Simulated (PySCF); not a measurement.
Compound: C4H11ClSi2.
Numbering: `[CH3:1][Si@H:2]1[CH2:3][Si@H:4]([CH2:5][Cl:6])[CH2:7]1` (hydrogens: H8, H9, H10 on C1; H11 on Si2; H12, H13 on C3; H14 on Si4; H15, H16 on C5; H17, H18 on C7)

Structure used (GFN2-xTB), in Å, numbered top down from 1:
```xyz
18
C4H11ClSi2 angstrom
C      2.8935   -0.0760   -0.0718
Si     1.1793    0.5602   -0.5725
C      0.0596   -0.7818   -1.3821
Si    -1.2052   -0.6642    0.0478
C     -2.8724    0.0818   -0.5150
Cl    -2.5664    1.5850   -1.4200
C     -0.0693    0.6210    0.8934
H      2.8190   -0.9980    0.4963
H      3.4143    0.6507    0.5426
H      3.5097   -0.2715   -0.9430
H      1.2824    1.8056   -1.3409
H      0.5255   -1.7571   -1.4890
H     -0.3323   -0.5129   -2.3585
H     -1.5217   -1.8921    0.7895
H     -3.5168    0.3447    0.3191
H     -3.4223   -0.5772   -1.1812
H      0.3392    0.2964    1.8460
H     -0.5249    1.5917    1.0632
```

Method used: PySCF, TDDFT PBE0/def2-SVPD, vertical, gas phase, core orbitals frozen in the response.

```csv
state,E (eV),E (kJ/mol),λ (nm),f,|μ| (D),symmetry,"main configurations (H = HOMO, L = LUMO)"
S1,6.55,632,189.4,0.0006,0.16,–,H→L+1 (89%)
S2,6.55,632,189.3,0.0072,0.54,A′,H→L (81%)
S3,6.86,662,180.6,0.022,0.91,A′,"H→L+3 (40%), H-1→L (40%), H→L (9%)"
S4,7.11,686,174.4,0.0000,0.02,–,"H-3→L (61%), H-4→L (22%)"
S5,7.17,692,172.9,0.025,0.96,A′,"H→L+2 (73%), H-1→L (18%)"
S6,7.19,694,172.3,0.0009,0.18,–,"H-2→L (73%), H-2→L+3 (14%)"
```

Triplets (Tamm–Dancoff): T1 5.96 eV, H→L (51%), H-1→L (28%); T2 6.33 eV, H→L+1 (88%).

The lowest singlet lies at 6.55 eV (189 nm, vacuum ultraviolet) and is very weak; its leading configuration is HOMO→LUMO+1 (89%). The strongest level in the table is S5 at 7.17 eV (173 nm, f = 0.025). S1/S2 lie within about 0.01 eV of each other. Löwdin shares by element: HOMO carbon 42% or more, chlorine 13% (atoms not listed hold the other 45%); LUMO chlorine 32%, silicon 15% or more, carbon 14% or more, hydrogen 7% or more (atoms not listed hold the other 32%). The listed states span 0.65 eV, and the widest gap between neighbours is 0.32 eV (S2 to S3). Orbital energies (eV): HOMO-3 -8.26, HOMO-2 -8.16, HOMO-1 -8.13, HOMO -7.60, LUMO 0.17, LUMO+1 0.28, LUMO+2 0.63. Weighted by f, the mean energy of these states is 6.97 eV. Symmetry labels in Cs follow from the direction of the transition dipole and are given only for states with f of 0.002 or more. Singlets were solved by full linear response, triplets in the Tamm–Dancoff approximation.

One conformer stands for the species.

The TDDFT PBE0/def2-SVPD run behind this (18 atoms in its input) took 78 s of wall time on one thread of Intel Xeon at 2.7 GHz, with a peak memory of 0.98 GiB. The host was shared with other jobs, which can slow a run.
